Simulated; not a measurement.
Reactions of GeH₇NOSi (`N[SiH2][O][GeH3]`).

Computed with an electronic-structure code on PBE0-D4/def2-TZVP structures; ΔE is electronic, products minus reactants. CCSD(T)/CBS adds triple-zeta CCSD(T) − MP2 to the extrapolated MP2 energy (def2 sets, frozen cores). This one scheme is used for every species. DFT in def2-TZVPP. Open shells (•) are unrestricted, without spin–orbit coupling. Elements past krypton have def2 core potentials. For Ga, Ge, Mg, Te outer-core shells are correlated without core-valence functions, which leaves a few kJ/mol of doubt a bond. Scalar relativity is left out up to krypton. One conformer a species, not always the lowest.

| reaction | HF/CBS(def2) (kJ/mol) | ωB97X-V (kJ/mol) | ωB97M-V (kJ/mol) | PBE0-D4 (kJ/mol) | CCSD(T)/CBS(def2) (kJ/mol) |
| --- | --- | --- | --- | --- | --- |
| `N[SiH2][O][GeH3]` → `[NH2][GeH2][SiH2]O` | 134 | 93 | 93 | 77 | 91 |
| `N[SiH2][O][GeH3]` + `[NH2][GeH3]` → `N[SiH2][GeH2][NH2]` + `[OH][GeH3]` | 147 | 117 | 119 | 102 | 117 |
| `N[SiH2][O][GeH3]` + H₂O → `O[SiH2][O][GeH3]` + NH₃ | -54 | -49 | -48 | -45 | -46 |
| `N[SiH2][O][GeH3]` + `O=C[TeH]` → `N[SiH2][TeH]` + `O=C[O][GeH3]` | 3 | -7 | -4 | -11 | 5 |
| `N[SiH2][O][GeH3]` → `[O][GeH3]`• + `N[SiH2]`• | 434 | 554 | 561 | 533 | 572 |
| `N[SiH2][O][GeH3]` + CH₄ → `C[SiH2][O][GeH3]` + NH₃ | 74 | 65 | 65 | 62 | 64 |
| `N[SiH2][O][GeH3]` + `[CH3][Ga]([F])[SiH3]` → `N[SiH2][Ga]([F])[SiH3]` + `C[O][GeH3]` | 222 | 204 | 211 | 193 | 215 |
| `N[SiH2][O][GeH3]` + `[SiH3]O[SiH](Cl)Cl` → `Cl[SiH](Cl)[O][GeH3]` + `N[SiH2]O[SiH3]` | -9 | -9 | -9 | -9 | -8 |
| `N[SiH2][O][GeH3]` + `[CH3][MgH]` → `[SiH3][O][GeH3]` + `[CH3][Mg][NH2]` | 14 | 12 | 13 | 13 | 3 |
| `N[SiH2][O][GeH3]` + `SS` → `N[SiH2]SS` + `[OH][GeH3]` | 77 | 52 | 51 | 40 | 51 |

Largest T1 diagnostic: 0.016, for `O=C[TeH]`.

Wall-clock times of runs on species here (3 to 12 atoms): PBE0-D4/def2-TZVPP single point (26 runs), 0.2 to 9 s each on 2 to 4 threads, plus one NVIDIA H100 GPU for one of the runs; PBE0-D4/def2-TZVP vibrational analysis (22 runs), 0.8 s to 2.7 min each on 2 to 4 threads. They ran on various AMD EPYC, Arm Neoverse and Intel Xeon processors (where recorded). Some hosts and some GPUs were shared, so the times are rough. The program was a development build.
